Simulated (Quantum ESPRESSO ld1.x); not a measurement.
Am+, configuration [Rn] 5f6.5 7s1 7p0.5 (fractional occupations, a model configuration). All-electron calculation, Dirac Kohn-Sham, PBEsol, spin-unpolarised, spherical densities, point nucleus; open shells fill j = l - 1/2 first. Program: ld1.x of Quantum ESPRESSO 7.5.

X-ray form factor f0, the Fourier transform of the density (f0(0) = 94):

| sin(theta)/lambda (1/angstrom) | f0 (electrons) |
|---|---|
| 0.05 | 92.613 |
| 0.1 | 89.178 |
| 0.15 | 84.846 |
| 0.2 | 80.239 |
| 0.25 | 75.646 |
| 0.3 | 71.261 |
| 0.4 | 63.519 |
| 0.5 | 57.166 |
| 0.6 | 51.867 |
| 0.8 | 43.395 |
| 1 | 36.941 |
| 1.25 | 30.707 |
| 1.5 | 25.725 |
| 2 | 18.664 |

Run time: the run behind this took 1.2 s of wall time on one thread (processor not recorded).
